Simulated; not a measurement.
Reactions of C3H7FS, SMILES `FCCCS`.

Isolated molecules relaxed with PBE0-D4/def2-TZVP; ΔE leaves out vibrations. CCSD(T)/CBS adds triple-zeta CCSD(T) − MP2 to the extrapolated MP2 energy (def2 sets, frozen cores). This one scheme is used for every species. Functionals use def2-TZVPP. For Ga, Ge, Se outer-core shells are correlated without core-valence functions, which leaves a few kJ/mol of doubt a bond. Scalar relativity is left out up to krypton. Each species was taken in one conformer, which may not be the lowest. Close contacts that the SMILES don't draw, and that count in the energies: S···Ga 2.77 Å in `[F][GaH][CH2]S`.

```csv
reaction,CCSD(T)/CBS(def2) (kcal/mol)
`FCCCS` + HCl → `FCCCl` + CH₃SH,?
`FCCCS` + `O[SiH2][SeH]` → `FCO[SiH2][SeH]` + `CCS`,?
`FCCCS` + ethanol → `CCOCCF` + CH₃SH,9.6
`FCCCS` + H₂S → `SCCS` + fluoromethane,5.5
`FCCCS` + `[CH3][GeH3]` → `[CH3][GeH2][CH2]S` + `CCF`,-5.9
`FCCCS` + `CCCC` → `CCCCCCCS` + H–F,-9.3
`FCCCS` + `NB(N)O` → `NB(O)NCF` + `CCS`,1.4
`FCCCS` + `[F][GaH2]` → `[F][GaH][CH2]S` + `CCF`,-8.5
`FCCCS` + H₂ → `CCCF` + H₂S,-16.3
`FCCCS` + silanol → `[SiH3]OCCS` + fluoromethane,?
```

**Question.** Fill in the missing values. (Best estimate.)

**Answer.** The calculation gave: `FCCCS` + HCl → `FCCCl` + CH₃SH: +7.4 kcal/mol; `FCCCS` + `O[SiH2][SeH]` → `FCO[SiH2][SeH]` + `CCS`: +5.6 kcal/mol; `FCCCS` + silanol → `[SiH3]OCCS` + fluoromethane: +14.0 kcal/mol.

Largest T1 diagnostic: 0.014, for `[F][GaH2]`.

Wall times of runs on species here (2 to 24 atoms): PBE0-D4/def2-TZVPP single point (26 runs), 0.05 to 8.5 s each on 2 to 8 threads, plus one NVIDIA H100 GPU for one of the runs; PBE0-D4/def2-TZVP vibrational analysis (21 runs), 0.15 s to 4.7 min each on 2 to 8 threads. They ran on various AMD EPYC, Arm Neoverse and Intel Xeon processors (where recorded). Some hosts and some GPUs were shared, and the program was a development build.
